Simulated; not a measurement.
Relaxation of Cu2Br2 (start arrangement: cis-bent). Method: B3LYP (VWN5)-D3(BJ)/def2-TZVP, restricted.

Input:
```yaml
crystal:
  periodic: [false, false, false]
  atoms:
    - { symbol: Cu, position_ang: [-1.0962, 0.0, -1.32] }
    - { symbol: Cu, position_ang: [-1.0962, 0.0, 1.32] }
    - { symbol: Br, position_ang: [1.0962, 0.0, -2.58] }
    - { symbol: Br, position_ang: [1.0962, 0.0, 2.58] }
basis:
  gaussian: { orbitals: def2-TZVP }
hamiltonian:
  xc: b3lyp5
  dispersion: d3bj
magnetization:
  spin_polarized: false
relax:
  f_tol: 0.004
  max_steps: 150
  escape_saddle: false
```

Output:

```
[...]
integrals: 0.21 GiB planned
1658 factors; integrals over basis functions are off by at most 2.4e-4 eV
mean field: 1.89 GiB planned
mean field evaluation 1: about -229360.9472 eV, gradient 7.8e1 eV
mean field evaluation 2: about -229219.4496 eV, gradient 4.1e2 eV
mean field evaluation 4: about -229364.7268 eV, gradient 2.5e1 eV
mean field evaluation 8: about -229366.4766 eV, gradient 2.9e-1 eV
mean field evaluation 16: about -229366.4772 eV, gradient 2.1e-4 eV
mean field -229366.47716170 eV, -8429.0625655103 hartree, gradient 5.0e-6 eV, S^2 0.000000; 0 other end points of the search recorded, 0 dependent functions left out
the calculation of the forces begins
reference -229366.47742602 eV, -8429.0625752238 hartree; 64, 64 occupied and 122, 122 virtual orbitals, 1658 factors
relax step   1: F+E_penalty+E_count = -229366.72828127 eV  Δ(F+E_penalty+E_count) = +0.000e0 eV  max|allowed force component| = 1.506e0 eV/Å  Δτ_max = 0.0000 Å  (39 SCF iters, accepted)
these checks for a lower state are left out or cut short: starts, cluster_reference, orbital_swaps, neighbouring_geometries, increment
integrals: 0.21 GiB planned
1658 factors; integrals over basis functions are off by at most 3.4e-4 eV
mean field: 1.92 GiB planned
mean field -229367.09535556 eV, -8429.0852837155 hartree, gradient 1.8e-5 eV, S^2 0.000000; 0 other end points of the search recorded, 0 dependent functions left out
the calculation of the forces begins
reference -229367.09561473 eV, -8429.0852932399 hartree; 64, 64 occupied and 122, 122 virtual orbitals, 1658 factors
relax step   2: F+E_penalty+E_count = -229367.36801472 eV  Δ(F+E_penalty+E_count) = -6.397e-1 eV  max|allowed force component| = 4.026e-1 eV/Å  Δτ_max = 0.1925 Å  (41 SCF iters, accepted)
these checks for a lower state are left out or cut short: starts, cluster_reference, orbital_swaps, neighbouring_geometries, increment
integrals: 0.22 GiB planned
1658 factors; integrals over basis functions are off by at most 4.1e-4 eV
mean field: 1.88 GiB planned
mean field evaluation 32: about -229367.0015 eV, gradient 4.0e0 eV
mean field -229367.10977331 eV, -8429.0858135580 hartree, gradient 1.7e-5 eV, S^2 0.000000; 0 other end points of the search recorded, 0 dependent functions left out
the calculation of the forces begins
reference -229367.11003073 eV, -8429.0858230181 hartree; 64, 64 occupied and 122, 122 virtual orbitals, 1658 factors
relax step   3: F+E_penalty+E_count = -229367.39053398 eV  Δ(F+E_penalty+E_count) = -2.252e-2 eV  max|allowed force component| = 2.259e-1 eV/Å  Δτ_max = 0.0715 Å  (41 SCF iters, accepted)
these checks for a lower state are left out or cut short: starts, cluster_reference, orbital_swaps, neighbouring_geometries, increment
integrals: 0.22 GiB planned
1658 factors; integrals over basis functions are off by at most 3.9e-4 eV
mean field: 1.88 GiB planned
mean field -229367.11627867 eV, -8429.0860526258 hartree, gradient 1.8e-5 eV, S^2 0.000000; 0 other end points of the search recorded, 0 dependent functions left out
the calculation of the forces begins
reference -229367.11653623 eV, -8429.0860620911 hartree; 64, 64 occupied and 122, 122 virtual orbitals, 1658 factors
relax step   4: F+E_penalty+E_count = -229367.39694645 eV  Δ(F+E_penalty+E_count) = -6.412e-3 eV  max|allowed force component| = 2.685e-2 eV/Å  Δτ_max = 0.0175 Å  (41 SCF iters, accepted)
these checks for a lower state are left out or cut short: starts, cluster_reference, orbital_swaps, neighbouring_geometries, increment
integrals: 0.22 GiB planned
1658 factors; integrals over basis functions are off by at most 3.8e-4 eV
mean field: 1.88 GiB planned
mean field -229367.11483883 eV, -8429.0859997125 hartree, gradient 1.7e-5 eV, S^2 0.000000; 0 other end points of the search recorded, 0 dependent functions left out
the calculation of the forces begins
reference -229367.11509566 eV, -8429.0860091511 hartree; 64, 64 occupied and 122, 122 virtual orbitals, 1658 factors
relax step   5: F+E_penalty+E_count = -229367.39969196 eV  Δ(F+E_penalty+E_count) = -2.746e-3 eV  max|allowed force component| = 3.444e-2 eV/Å  Δτ_max = 0.0547 Å  (41 SCF iters, accepted)
these checks for a lower state are left out or cut short: starts, cluster_reference, orbital_swaps, neighbouring_geometries, increment
integrals: 0.22 GiB planned
1658 factors; integrals over basis functions are off by at most 3.8e-4 eV
mean field: 1.88 GiB planned
mean field -229367.11438610 eV, -8429.0859830752 hartree, gradient 1.8e-5 eV, S^2 0.000000; 0 other end points of the search recorded, 0 dependent functions left out
the calculation of the forces begins
reference -229367.11464274 eV, -8429.0859925063 hartree; 64, 64 occupied and 122, 122 virtual orbitals, 1658 factors
relax step   6: F+E_penalty+E_count = -229367.40033695 eV  Δ(F+E_penalty+E_count) = -6.450e-4 eV  max|allowed force component| = 1.779e-2 eV/Å  Δτ_max = 0.0156 Å  (44 SCF iters, accepted)
these checks for a lower state are left out or cut short: starts, cluster_reference, orbital_swaps, neighbouring_geometries, increment
integrals: 0.22 GiB planned
1658 factors; integrals over basis functions are off by at most 3.7e-4 eV
mean field: 1.88 GiB planned
mean field evaluation 64: about -229367.0160 eV, gradient 1.8e0 eV
mean field -229367.11121791 eV, -8429.0858666464 hartree, gradient 1.7e-5 eV, S^2 0.000000; 0 other end points of the search recorded, 0 dependent functions left out
the calculation of the forces begins
reference -229367.11147385 eV, -8429.0858760519 hartree; 64, 64 occupied and 122, 122 virtual orbitals, 1658 factors
relax step   7: F+E_penalty+E_count = -229367.40090375 eV  Δ(F+E_penalty+E_count) = -5.668e-4 eV  max|allowed force component| = 5.607e-3 eV/Å  Δτ_max = 0.0431 Å  (42 SCF iters, accepted)
these checks for a lower state are left out or cut short: starts, cluster_reference, orbital_swaps, neighbouring_geometries, increment
integrals: 0.22 GiB planned
1658 factors; integrals over basis functions are off by at most 3.8e-4 eV
mean field: 1.88 GiB planned
mean field -229367.11134221 eV, -8429.0858712142 hartree, gradient 6.2e-5 eV, S^2 0.000000; 0 other end points of the search recorded, 0 dependent functions left out
the calculation of the forces begins
reference -229367.11159817 eV, -8429.0858806204 hartree; 64, 64 occupied and 122, 122 virtual orbitals, 1658 factors
relax step   8: F+E_penalty+E_count = -229367.40090786 eV  Δ(F+E_penalty+E_count) = -4.109e-6 eV  max|allowed force component| = 1.481e-4 eV/Å  Δτ_max = 0.0014 Å  (27 SCF iters, accepted)
integrals: 0.22 GiB planned
1658 factors; integrals over basis functions are off by at most 3.8e-4 eV
mean field: 1.88 GiB planned
mean field evaluation 96: about -229367.1113 eV, gradient 7.0e-5 eV
mean field -229367.11134221 eV, -8429.0858712142 hartree, gradient 6.2e-5 eV, S^2 0.000000; 1 other end points of the search recorded, 0 dependent functions left out
the calculation of the forces begins
reference -229367.11159817 eV, -8429.0858806204 hartree; 64, 64 occupied and 122, 122 virtual orbitals, 1658 factors
Total energy: -229367.40116382 eV, -8429.0965219619 hartree
Atom 0 at    -1.012392     0.000000    -1.306928 Å, force     0.000148    -0.000000     0.000013 eV/Å
Atom 1 at    -1.012392    -0.000000     1.306928 Å, force     0.000148     0.000000    -0.000013 eV/Å
Atom 2 at     1.012392    -0.000000    -2.232949 Å, force    -0.000148     0.000000     0.000089 eV/Å
Atom 3 at     1.012392     0.000000     2.232949 Å, force    -0.000148    -0.000000    -0.000089 eV/Å
Dipole moment:    -1.461139    -0.000000    -0.000000 e Å
```

Vibrations at the relaxed geometry, end of the output:

```
mean field: 1.88 GiB planned
mean field -229367.11143302 eV, -8429.0858745515 hartree, gradient 1.7e-6 eV, S^2 0.000000; 0 other end points of the search recorded, 0 dependent functions left out
the calculation of the forces begins
reference -229367.11168900 eV, -8429.0858839584 hartree; 64, 64 occupied and 122, 122 virtual orbitals, 1657 factors
WARN: phonons: modes at or below zero, which the zero-point energy, F, S and C_V leave out: 2, the lowest at -54.21 cm⁻¹ …
Total energy: -229367.40116068 eV, -8429.0965218467 hartree
Atom 0 at    -1.012392     0.000000    -1.306928 Å, force     0.000154    -0.000000     0.000007 eV/Å
Atom 1 at    -1.012392     0.000000     1.306928 Å, force     0.000154     0.000000    -0.000007 eV/Å
Atom 2 at     1.012392     0.000000    -2.232949 Å, force    -0.000154     0.000000     0.000089 eV/Å
Atom 3 at     1.012392     0.000000     2.232949 Å, force    -0.000154    -0.000000    -0.000089 eV/Å
Dipole moment:    -1.461140    -0.000000     0.000000 e Å
Vibrations: -54.21 -45.46 32.13 110.94 287.60 290.18 cm⁻¹, zero-point energy 0.044687 eV
```

Outcome: the network of the start is kept, and the end is a cis-bent chain Br–Cu–Cu–Br; saddle of order 2, 54i, 46i cm⁻¹. The symmetry of the start probably held the run here. Following the imaginary modes down leads 48.1 kcal/mol lower, to a minimum (planar, 4 bonds (2 Br with 2 neighbours, 2 Cu with 2 neighbours); D2h). Bonds are judged by distance (1.2 times the sum of covalent radii, 1.32 for bridging hydrogen, 1.5 where pieces are held stiffly; atoms across a flat four-ring of two O, N, S or halogen bridges, and doubly bridged s-block atoms, are not joined).
